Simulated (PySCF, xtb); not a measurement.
Ga(H)(Me)2(OH2) (C2H9GaO), SMILES O.[CH3][GaH][CH3] (of its parts, which are bonded in the computed structure), neutral, multiplicity 1.

GFN2-xTB run with xtb at its own geometry gives an orbital gap of 6.27 eV and a dipole moment of 4.83 D.

Geometry: B3LYP-D3(BJ)/def2-SVP. The structure was generated by enumeration; whether it is a known compound was not checked.

### Question
What does r2SCAN/def2-TZVP in PySCF give? (An estimate is asked for; the answer gives what the named calculation found.)

### Answer
gap 5.61 eV (levels -6.11 and -0.50 eV), dipole 3.39 D.
